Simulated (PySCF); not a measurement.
## Unknown compound

An unknown has the formula C4H9FOSi2. Its calculated NMR data are:

¹H NMR (300 MHz, computed): δ 5.89 (m, 1H), 5.07 (m, 1H), 4.95 (m, 1H), 3.99 (s, 3H), 1.99 (s, 3H).

¹³C{¹H} NMR (computed): δ 184.9 (C), 153.9 (C), 60.3 (CH3), 16.1 (CH3).

No solvent, rapidly exchanging positions averaged, one computed conformer, non-relativistic. Geometry: GFN2-xTB; GIAO PBE0/pcSseg-1 shieldings; PySCF.

Chemical shifts δ = σref − σ; TMS for ¹H (σ = 31.72 ppm) and ¹³C (σ = 186.93 ppm), all at this level.

Q: Which of these isomers gave the spectra?
A. CC(C(=O)F)=C([SiH3])[SiH3]
B. COC1=C(C)[Si@@H](F)[SiH2]1
C. C[C@H]1OC([SiH3])=C1[SiH2]F
D. C=C[Si@H](F)C(=C)O[SiH3]

A: B. 

- The formula gives 2 degrees of unsaturation (1 ring in the answer).
- 4 carbon signals for 4 carbons: no two carbons are equivalent.
- Carbon types of the structure: 2 × C, 2 × CH3, leaving 3 H on heteroatoms.
- δC 184.9: alkene carbon bearing oxygen; an sp2 carbon further deshielded by the attached heteroatom.
- δC 153.9: β carbon of an enol-ether or enamine type C=C.
- δC 60.3: methyl carbon bonded to O; deshielded by the electronegative neighbour.
- δC 16.1: allylic methyl carbon; aliphatic region, no heteroatom directly attached.
- δH 1.99: hydrogen on an allylic methyl carbon; allylic position.

The others: CC(C(=O)F)=C([SiH3])[SiH3] would give 3 signals for carbon-bound and other non-exchanging H, not 5; C[C@H]1OC([SiH3])=C1[SiH2]F has carbons computed at 192.4, 141.8, 92.7, 23.4, with a different DEPT pattern; C=C[Si@H](F)C(=C)O[SiH3] would give 7 signals for carbon-bound and other non-exchanging H, not 5.

Splittings by ¹⁹F in the carbon and heteronuclear signals aren't shown, as no couplings were computed. Shifts are as computed. Against solution values, carbons near 30 ppm lie about +3 ppm off and those near 130 ppm about +5 ppm. Of 1211 compounds with measured shifts, 218 miss one by over three times the rms of a fit or turn the order of signals round; such compounds aren't used in these exercises. No couplings were computed; multiplicities are counted from neighbouring protons, with m where these are inequivalent, close in shift, in a saturated or five-membered ring or joined by F or P, and br s for small geminal =CH2 splittings.

Run times: 4 timed runs behind this (PBE0/pcSseg-1 NMR shielding; inputs of 17 atoms) took 40 to 57 s of wall time each, on one thread of various Arm Neoverse and Intel Xeon processors. The hosts were shared, so the times are rough.
